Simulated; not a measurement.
All-electron atom: Br I in [Ar] 3d10 4s2 4p5. Method: Dirac Kohn-Sham, LDA (Slater exchange, Perdew-Wang correlation), spin-unpolarised, spherical densities, point nucleus; open shells are shared between the two j in proportion to 2j + 1; computed with a radial shooting solver on a logarithmic mesh with Libxc functionals.

Normalised radial functions P(r) = r R(r) (large component), r in bohr:

r	3p1/2	3d5/2	4p1/2
0.002278	0.0044	0.0000	0.0012
0.003112	0.0073	0.0000	0.0020
0.004218	0.0119	0.0001	0.0033
0.005762	0.0199	0.0001	0.0055
0.007872	0.0336	0.0003	0.0093
0.01067	0.0558	0.0008	0.0154
0.01458	0.0933	0.0019	0.0258
0.01991	0.1531	0.0044	0.0423
0.02699	0.2414	0.0102	0.0666
0.03687	0.3692	0.0232	0.1018
0.05037	0.5300	0.0512	0.1458
0.06826	0.6893	0.1055	0.1888
0.09326	0.7840	0.2088	0.2126
0.1274	0.6947	0.3827	0.1833
0.1727	0.3274	0.6292	0.0751
0.2359	-0.3278	0.9315	-0.1102
0.3223	-1.0383	1.1938	-0.2921
0.4368	-1.4301	1.2921	-0.3382
0.5967	-1.3153	1.1625	-0.1610
0.8151	-0.8381	0.8493	0.1969
1.105	-0.3697	0.4967	0.5535
1.509	-0.1004	0.2150	0.7450
2.062	-0.0151	0.0645	0.6912
2.794	-0.0011	0.0127	0.4823
3.818	0.0000	0.0013	0.2479
5.215	0.0000	0.0001	0.0893
7.068	0.0000	0.0000	0.0214
9.656	0.0000	0.0000	0.0028
13.19	0.0000	0.0000	0.0002
17.88	0.0000	0.0000	0.0000
24.43	0.0000	0.0000	0.0000

3p1/2: eigenvalue -177.77 eV, 1 radial node at r = 0.204 bohr, <r> = 0.558 bohr, 90 % of the charge inside 0.853 bohr. 3d5/2: eigenvalue -66.530 eV, 0 radial nodes, <r> = 0.593 bohr, 90 % of the charge inside 0.978 bohr. 4p1/2: eigenvalue -8.347 eV, 2 radial nodes at r = 0.198, 0.695 bohr, <r> = 2.07 bohr, 90 % of the charge inside 3.21 bohr.

Time and hardware: the run behind this took 0.11 s on one thread (processor not recorded).
